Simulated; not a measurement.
A set of 12 reactions (ligand exchange), with CCSD(T)/CBS values in kJ/mol:

```json
{"reaction": "`[CH3][AlH][B](C)F` + `BO` → `B[O][AlH][CH3]` + `CBF`", "ΔE": "-190.2"}
{"reaction": "`C[SiH](O)[O][GeH2][OH]` + PH₃ → `C[SiH](O)P` + `[OH][GeH2][OH]`", "ΔE": "119.6"}
{"reaction": "`[OH][AlH][SiH3]` + `CB(O)F` → `CB(F)O[SiH3]` + `[OH][AlH2]`", "ΔE": "-78.4"}
{"reaction": "`FC[B](Cl)[GaH2]` + `[SiH3]CS` → `[SiH3]C[S][GaH2]` + `FCBCl`", "ΔE": "-107.4"}
{"reaction": "`C[CH](C)[Sn][OH]` + `O[SiH3]` → `[OH][Sn][O][SiH3]` + `CCC`", "ΔE": "-142.0"}
{"reaction": "`F[SiH2][SbH2]` + `C=N` → `C=[N][SbH2]` + `F[SiH3]`", "ΔE": "48.7"}
{"reaction": "`B[SiH](C)Cl` + `CN[SiH2]N` → `BN[SiH2]NC` + `C[SiH2]Cl`", "ΔE": "-167.2"}
{"reaction": "`N[SiH3]` + `[OH][Cd][F]` → `[F][Cd][O][SiH3]` + NH₃", "ΔE": "-62.8"}
{"reaction": "`O[Si]Cl` + `[SiH3]N[SiH3]` → `[SiH3]N([SiH3])[Si]Cl` + H₂O", "ΔE": "26.5"}
{"reaction": "`F[SiH2]C[SiH3]` + `S[SiH2]S` → `[SiH3]S[SiH2]S` + `C[SiH2]F`", "ΔE": "-62.3"}
{"reaction": "`C[SiH2]N[SiH3]` + `OP[SiH3]` → `OP([SiH3])[SiH3]` + `C[SiH2]N`", "ΔE": "38.0"}
{"reaction": "`[SiH3][SiH]1NC[SiH2]1` + `OC([SiH3])S` → `[SiH3]OC([SiH3])S` + `C1N[SiH2][SiH2]1`", "ΔE": "-97.8"}
```

Gas-phase electronic energies from the program, PBE0-D4/def2-TZVP geometries. CCSD(T)/CBS is the MP2 limit (def2-TZVPP, def2-QZVPP) plus CCSD(T) − MP2 in def2-TZVPP, frozen cores. This one scheme is used for every species. Functionals use def2-TZVPP. B3LYP here is the variant with VWN-RPA as its local correlation; programs differ in this. Elements past krypton have def2 core potentials. For Cd, Ga, Ge, Sb, Sn outer-core shells are correlated without core-valence functions, which leaves a few kJ/mol of doubt a bond. Scalar relativity is left out up to krypton. One conformer a species, not always the lowest.

Task: Give the mean, mean absolute and largest difference (level minus CCSD(T)/CBS, kJ/mol) for: PBE-D4, r2SCAN-D4, B3LYP-D4, ωB97M-V, B2PLYP, r2SCAN, B3LYP, MP2/def2-TZVPP, CCSD(T)/def2-TZVPP, HF/def2-QZVPP, SCS-MP2/def2-QZVPP, HF/CBS(def2), MP2/CBS(def2), CCSD/CBS(def2). (Estimate.)

Result: The calculation gave: 
| level | mean | mean absolute | largest |
| --- | --- | --- | --- |
| PBE-D4 | 5.1 | 11.8 | 27.1 |
| r2SCAN-D4 | 0.4 | 3.8 | 7.3 |
| B3LYP-D4 | -0.6 | 2.4 | 6.7 |
| ωB97M-V | 0.3 | 2.8 | 8.8 |
| B2PLYP | -1.0 | 4.8 | 15.9 |
| r2SCAN | 0.7 | 4.3 | 10.2 |
| B3LYP | 1.4 | 5.5 | 25.8 |
| MP2/def2-TZVPP | -3.4 | 5.5 | -9.4 |
| CCSD(T)/def2-TZVPP | 0.9 | 2.8 | 5.0 |
| HF/def2-QZVPP | -3.5 | 16.3 | 32.3 |
| SCS-MP2/def2-QZVPP | -3.8 | 6.6 | -13.2 |
| HF/CBS(def2) | -3.6 | 16.5 | 32.3 |
| MP2/CBS(def2) | -4.3 | 4.6 | -10.0 |
| CCSD/CBS(def2) | 0.5 | 2.4 | 5.6 |

The largest T1 diagnostic in the set is 0.017, for `[OH][Cd][F]` (customary mark 0.02).

CCSD(T)/CBS is a level of theory with its own doubt, and the functionals carry their triple-zeta basis error, so these figures describe this set and don't rank the functionals.

Wall-clock times of runs on species here (3 to 14 atoms): PBE-D4/def2-TZVPP single point (48 runs), 0.25 to 4.5 s each on 2 to 8 threads, plus one NVIDIA H100 GPU for one of the runs; B3LYP-D4/def2-TZVPP single point (48 runs), 0.25 to 10 s each on 2 to 8 threads, plus one NVIDIA H100 GPU for one of the runs; B97M-V/def2-TZVPP single point (39 runs), 0.55 to 14 s each on 2 to 8 threads; CCSD(T)/def2-QZVPP single point (11 runs), 1.4 to 49 s each on 2 to 4 threads, plus one NVIDIA H100 GPU for 2 of the runs; PBE0-D4/def2-TZVP relaxation (48 runs), 0.8 s to 3.7 min each on 2 to 8 threads, plus one NVIDIA H100 GPU for 2 of the runs; PBE0-D4/def2-TZVP vibrational analysis (38 runs), 0.8 s to 5.1 min each on 2 to 8 threads. They ran on various AMD EPYC, Arm Neoverse and Intel Xeon processors (where recorded). Some hosts and some GPUs were shared, so the times are rough. The program was a development build.
